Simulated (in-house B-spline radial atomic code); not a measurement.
Ionisation energies along the 91-electron series, configuration 1s2 2s2 2p6 3s2 3p6 3d10 4s2 4p6 4d10 4f14 5s2 5p6 5d10 5f5/2(5) 6s2 6p6, as differences of self-consistent energies. Dirac energy differences include first-order Breit, QED and recoil terms. NIST's values go from ground level to ground level; the uncertainty of those that are theory runs from under 0.1 % in few-electron ions to several per cent in heavy many-electron ones. Computed with an all-electron radial atomic-structure program (B-spline basis): Dirac-Hartree-Fock, jj configuration that fills j = l - 1/2 first, finite nuclei.

For ions that NIST doesn't list, the configuration is carried over from the isoelectronic series.

A number in brackets counts the electrons of a j subshell.

```tsv
ion	configuration after	ionisation energy (eV)	IE/(q+1)² (eV)	Breit and QED recoil part (eV)	tabulated value (eV)	tabulated kind	computed minus tabulated (eV)
Es8+	[Rn] 5f5/2(4)	137.1	1.6921	0.18255	137	tabulated theory	0.1
Rf13+	[Rn] 5f5/2(4)	?	?	?	?	tabulated theory	?
Db14+	[Rn] 5f5/2(4)	307.5	1.3668	0.19816	307	tabulated theory	0.5
Sg15+	[Rn] 5f5/2(4)	340.4	1.3296	0.19656	339	tabulated theory	1.4
Bh16+	[Rn] 5f5/2(4)	374.5	1.2957	0.19378	374	tabulated theory	0.5
Hs17+	[Rn] 5f5/2(4)	?	?	?	?	tabulated theory	?
Mt18+	[Rn] 5f5/2(4)	446.2	1.236	0.18462	445	tabulated theory	1.2
Ds19+	[Rn] 5f5/2(4)	?	?	?	?	tabulated theory	?
Rg20+	[Rn] 5f5/2(4)	522.7	1.1853	0.17052	-	-	-
Cn21+	[Rn] 5f5/2(4)	562.7	1.1626	0.16151	-	-	-
Fl23+	[Rn] 5f5/2(4)	646.2	1.1219	0.13938	-	-	-
Mc24+	[Rn] 5f5/2(4)	689.7	1.1035	0.12616	-	-	-
Lv25+	[Rn] 5f5/2(4)	734.3	1.0863	0.1114	-	-	-
Ts26+	[Rn] 5f5/2(4)	780.1	1.0701	0.095073	-	-	-
Og27+	[Rn] 5f5/2(4)	827.0	1.0548	0.077103	-	-	-
```

(1) Fill in the row of Rf13+.

(2) Fill in the row of Hs17+.

(3) Fill in the row of Ds19+.

Results:

(1) ionisation energy (eV): 275.9; IE/(q+1)² (eV): 1.4078; Breit and QED recoil part (eV): 0.19859; tabulated value (eV): 275; computed minus tabulated (eV): 0.9.

(2) ionisation energy (eV): 409.7; IE/(q+1)² (eV): 1.2646; Breit and QED recoil part (eV): 0.18982; tabulated value (eV): 409; computed minus tabulated (eV): 0.7.

(3) ionisation energy (eV): 483.9; IE/(q+1)² (eV): 1.2096; Breit and QED recoil part (eV): 0.17819; tabulated value (eV): 483; computed minus tabulated (eV): 0.9.

Timing: 30 timed runs behind this took 0.91 to 1.8 s of wall time each (median 1.4 s), on one thread (processor not recorded).
